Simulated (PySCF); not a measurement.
**Two-component Hartree-Fock for No⁷⁵⁺ (nobelium, charge +75)**

Start: [Ar] 3d9; 3d3/2 filled at m_j = -1/2, +1/2, +3/2; 3d5/2 filled at m_j = -5/2, -3/2, -1/2, +1/2, +3/2, +5/2. Calculated with PySCF 2.14 in an uncontracted even-tempered set (15 s from 29 bohr⁻², ratio 2.8; 13 p from 38 bohr⁻², ratio 2.8; 8 d from 38 bohr⁻², ratio 2.8; 3 f from 130 bohr⁻², ratio 3): generalised Hartree-Fock with the X2C-1e Hamiltonian and a Gaussian nucleus; one run each with spin-orbit coupling (SO) screened by Boettger's factors, then bare. This is a chosen level, not necessarily the ground level.

```tsv
spinor shell	electrons	ε, screened SO (eV)	ε, bare SO (eV)	weight of nominal j (bare SO)	rms radius, bare SO (bohr)
1s1/2	2	-155698.3	-155691.5	1.000	0.0129
2s1/2	2	-34852.3	-34850.6	1.000	0.0524
2p1/2	2	-33919.7	-34063.8	1.000	0.0432
2p3/2	4	-27408.7	-27379.8	1.000	0.0542
3s1/2	2	-12819.9	-12819.5	1.000	0.132
3p1/2	2	-12405.4	-12440.5	1.000	0.124
3p3/2	4	-10766.9	-10759.5	1.000	0.145
3d3/2	3	-10200.2	-10222.8	1.000	0.123
3d5/2	6	-9884.0	-9871.1	1.000	0.128
```

```
   quantity   screened SO       bare SO
E (hartree)  -30942.62808  -30950.46378
        M_J           3/2           3/2
       ⟨J²⟩         3.750         3.750
       ⟨L²⟩         6.281         6.296
       ⟨S²⟩         1.031         1.046
```

Each row is a mean over spinors that exchange with the open shell spreads, by up to 40.164 eV (3p1/2).

Breit and QED terms are absent; they matter most for the inner s and p1/2 levels.

Densities and radii are taken from the X2C orbitals without a picture-change correction, which distorts them close to the nucleus.
